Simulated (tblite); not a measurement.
Parent: `[CH2:1]=[CH:2][CH2:3][Si@@H:4]([OH:5])[NH:6][SiH3:7]` with C1–C2–C3–Si4 95°, C2–C3–Si4–O5 -56°, C3–Si4–O5–H 36°, C3–Si4–N6–Si7 51°, C3H11NOSi2.

Computed geometry: GFN2-xTB, gas phase. One conformer each, not checked by frequencies here.

```json
{"coordinate of the parent": "C1=C2", "value": "1.323 Å"}
{"coordinate of the parent": "C2–C3", "value": "1.486 Å"}
{"coordinate of the parent": "C3–Si4", "value": "1.909 Å"}
{"coordinate of the parent": "Si4–O5", "value": "1.627 Å"}
{"coordinate of the parent": "Si4–N6", "value": "1.733 Å"}
{"coordinate of the parent": "N6–Si7", "value": "1.733 Å"}
{"coordinate of the parent": "C1–C2–C3", "value": "124.6°"}
{"coordinate of the parent": "C2–C3–Si4", "value": "109.2°"}
{"coordinate of the parent": "C3–Si4–O5", "value": "110.9°"}
{"coordinate of the parent": "C3–Si4–N6", "value": "107.7°"}
{"coordinate of the parent": "O5–Si4–N6", "value": "109.1°"}
{"coordinate of the parent": "Si4–N6–Si7", "value": "129.6°"}
```

Question: In one relative the bonds that all share with the parent change as follows (parent's numbers): C1–C2 -0.002, C2–C3 0.000, C3–Si4 +0.030, Si4–O5 -0.012, Si4–N6 -0.003 Å. Which is it?
A. `[CH2:1]=[C:2]([CH2:3][Si@@H:4]([OH:5])[NH:6][SiH3:7])[O:8][CH3:9]` with C1–C2–C3–Si4 114°, C2–C3–Si4–O5 59°, C3–Si4–O5–H -25°, C3–Si4–N6–Si7 51°, C1–C2–O8–C9 1°
B. `[CH2:1]=[CH:2][C@@H:3]([C:4]([CH3:5])=[O:6])[Si@H:7]([OH:8])[NH:9][SiH3:10]` with C1–C2–C3–C4 147°, C2–C3–C4–C5 -139°, C2–C3–Si7–O8 -73°, C3–Si7–O8–H -12°, C3–Si7–N9–Si10 -65°
C. `[CH2:1]=[CH:2][CH2:3][Si@@H:4]([OH:5])[NH:6][CH3:7]` with C1–C2–C3–Si4 97°, C2–C3–Si4–O5 -54°, C3–Si4–O5–H 48°, C3–Si4–N6–C7 -174°

Answer: B. The changes in all of them (Å):

```
                           SMILES   C1–C2   C2–C3  C3–Si4  Si4–O5  Si4–N6
                 C=CC[Si@@H](O)NC   0.000  -0.001  +0.002  -0.002  -0.011
        C=C(C[Si@@H](O)N[SiH3])OC  +0.004  +0.004  -0.003  -0.001  -0.007
C=C[C@@H](C(C)=O)[Si@H](O)N[SiH3]  -0.002   0.000  +0.030  -0.012  -0.003
```

Atoms are paired thus: C=CC[Si@@H](O)NC: C1 = C1, C2 = C2, C3 = C3, Si4 = Si4, O5 = O5, N6 = N6; C=C(C[Si@@H](O)N[SiH3])OC: C1 = C1, C2 = C2, C3 = C3, Si4 = Si4, O5 = O5, N6 = N6, Si7 = Si7; C=C[C@@H](C(C)=O)[Si@H](O)N[SiH3]: C1 = C1, C2 = C2, C3 = C3, Si4 = Si7, O5 = O8, N6 = N9, Si7 = Si10.

Timing: 4 timed runs behind this (GFN2-xTB geometry optimisation; inputs of 18 to 23 atoms) needed 1.3 to 2.9 s of wall time each, on one thread of AMD EPYC 7R43 or Arm Neoverse N1. The hosts were shared with other jobs, which can slow a run.
